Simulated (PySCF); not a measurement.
C3H3 (SMILES [C]1=CC1), doublet, at a GFN2-xTB geometry.

Here is a job for PySCF.
```python
from pyscf import gto, scf, dft

mol = gto.M(
    atom='''
C     0.016669   -0.110918    0.826671
C     0.004089   -0.699050   -0.533825
C    -0.021629    0.582254   -0.592081
H     0.937550   -0.073548    1.395990
H    -0.884396   -0.108661    1.428017
H    -0.047925    1.548496   -1.028600
''',
    basis='aug-cc-pvdz',
    charge=0,
    spin=1,
    verbose=4,
)

mf = dft.UKS(mol)
mf.xc = 'pbe0'
mf = mf.density_fit(auxbasis='def2-universal-jkfit')
mf.kernel()
```

Problem. What does this run give for the nuclear repulsion energy, <S^2>, dipole moment, number of basis functions, Mulliken (on the basis functions themselves) charges in atom order?

Solution. 
```yaml
nuclear_repulsion_energy: 57.5085 Eh
"<S^2>": 0.760
dipole_moment: 1.59 D
number_of_basis_functions: 96
Mulliken (on the basis functions themselves) charges in atom order: C1 0.76, C2 -0.53, C3 0.83, H4 -0.37, H5 -0.37, H6 -0.33
```

These values belong to the state on which the SCF converged, which isn't shown to be the lowest. The Mulliken charges are distorted by the diffuse functions of aug-cc-pVDZ: the negative hydrogens and strongly positive carbons are an artefact of the basis, not the real polarity of the C–H bonds.
